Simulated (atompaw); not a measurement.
## PBE PAW (atompaw) dataset for Ag, scalar-relativistic all-electron reference.

silver (Ag), PAW, made with atompaw 4.2.0.5 (PBE, scalar-relativistic). Core [Ar] 3d10, reference 4s2 4p6 4d10 5s1 5p0. Waves: 4s (bound): rc 1.40 bohr; 5s (bound): rc 1.50 bohr; 4p (bound): rc 1.10 bohr; 5p (bound, empty): rc 1.50 bohr; 4d (bound): rc 1.30 bohr; 4d channel at 0.9 Ry: rc 1.30 bohr; 4f channel at -0.15 Ry: rc 1.50 bohr; 4f channel at 1.3 Ry: rc 1.50 bohr. Local part: troulliermartins scheme with l = 4 at 1 Ry, radius 1.30 bohr. Core correction: smooth core density matched at 1.20 bohr. Augmentation charge: sinc compensation charge, radius 1.15 bohr; PAW radius 1.50 bohr; waves and projectors: custom polynom2 7 10 vanderbiltortho.

Results:

```
Cutoffs needed                                           : over 300 Ry and over 300 Ry (the cutoffs (Ry, on a coarse ladder) from which the occupation-weighted sum of valence levels, in a spherical-Bessel basis at the reference potential, stays within 10 and 1 mRy of its value at 400 Ry)
Ghost test                                               : no extra level below or beside the all-electron valence levels (s, p, d, f tested) (spherical-Bessel basis up to 400 Ry, 20 bohr box)
Lowest eigenvalue of the overlap operator                : 0.53 (p channel)
Overlap eigenvalues printed by atompaw (projector basis) : 0.518, 0.718, 1.12, 2.45, 72.4, 4.18e+03, 4.51e+03, 3.14e+04
Share of each valence orbital outside the PAW sphere     : 4s 5 %, 5s 95 %, 4p 9 %, 5p 99 %, 4d 36 %
```

Generation and tests took about 7.8 s on one core of a shared server CPU.
